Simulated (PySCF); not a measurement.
Excitation energy of At⁺ by level of theory

At⁺ [Xe] 4f14 5d10 6s2 6p4 (3P) → At⁺ [Xe] 4f14 5d10 6s2 6p3 7s1 (5S), as a difference of total energies. Computed with PySCF 2.14 in aug-cc-pVTZ-DK3 (9s8p6d3f, 84 functions), with scalar relativity by spin-free X2C-1e. Correlated levels: valence: [Xe] 4f14 5d10 frozen. The calculations carry no spin-orbit coupling.

| method | excitation energy (eV) |
| --- | --- |
| UHF | 7.982 |
| LDA | 8.570 |
| PBE | 8.380 |
| PBE0 | 8.506 |
| r2SCAN | 8.689 |
| r2SCAN0 | 8.699 |
| MP2 (valence) | 8.221 |

Problem. Estimate what SCS-MP2 (valence) gives.

Solution. 8.434 eV, closest to PBE among the rows shown.

Problem. Estimate what M06 gives.

Solution. 8.801 eV, closest to r2SCAN0 among the rows shown.

Spin-orbit coupling is strong in these open shells (close to jj coupling). The scalar numbers leave it out and a first-order estimate fails, so it can dominate the gap to the real levels.

The promoted electron is Rydberg-like, and one or two diffuse shells describe it only roughly, which tends to raise the upper state.
